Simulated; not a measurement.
Reactions of `CCC(C)Cl`.

Program: an electronic-structure code. Geometries: PBE0-D4/def2-TZVP. ΔE: electronic, gas phase. CCSD(T)/CBS adds triple-zeta CCSD(T) − MP2 to the extrapolated MP2 energy (def2 sets, frozen cores). This one scheme is used for every species. DFT in def2-TZVPP. Elements past krypton have def2 core potentials. For Mg, Sn outer-core shells are correlated without core-valence functions, which leaves a few kJ/mol of doubt a bond. Each species was taken in one conformer, which may not be the lowest. Close contacts that the SMILES don't draw, and that count in the energies: Cl···B 2.13 Å in `BC(Cl)CC`.

```tsv
reaction	PBE-D4 (kJ/mol)	r2SCAN-D4 (kJ/mol)	ωB97X-V (kJ/mol)	ωB97M-V (kJ/mol)	CCSD(T)/CBS(def2) (kJ/mol)
`CCC(C)Cl` + `[SiH3]O[SiH2]S` → `CS[SiH2]O[SiH3]` + `CC(C)Cl`	8	11	13	13	13
`CCC(C)Cl` + H₂ → `CCCCl` + CH₄	-56	-57	-57	-57	-54
`CCC(C)Cl` + BH₃ → `BC(Cl)CC` + CH₄	-75	-69	-52	-59	-54
`CCC(C)Cl` + `CC(C)(C)N` → `CCNC(C)(C)C` + `CCCl`	46	50	47	48	51
`CCC(C)Cl` + `[SH][Sn][SH]` → `C[S][Sn][SH]` + `CCCCl`	19	24	25	26	25
`CCC(C)Cl` + NH₃ → `CCC(C)N` + HCl	23	23	20	21	23
`CCC(C)Cl` + `C[SiH]` → `CC[SiH]` + `CC(C)Cl`	11	13	13	13	13
`CCC(C)Cl` + H₂O → `CC(O)Cl` + `CC`	24	24	28	30	41
`CCC(C)Cl` + `C=S` → `CCC=S` + `CCCl`	-19	-18	-14	-13	-11
`CCC(C)Cl` + `C[CH2][Mg][OH]` → `C[CH2][Mg][O]C` + `CCCCl`	64	67	65	69	72
```

Largest T1 diagnostic: 0.016, for `C=S`.

Wall times of runs on species here (2 to 22 atoms): PBE-D4/def2-TZVPP single point (26 runs), 0.1 to 4.7 s each on 2 to 4 threads, plus one NVIDIA H100 GPU for one of the runs; PBE0-D4/def2-TZVP vibrational analysis (21 runs), 0.15 s to 5.1 min each on 2 to 4 threads. They ran on various AMD EPYC, Arm Neoverse and Intel Xeon processors (where recorded). Some hosts and some GPUs were shared, and the program was a development build.
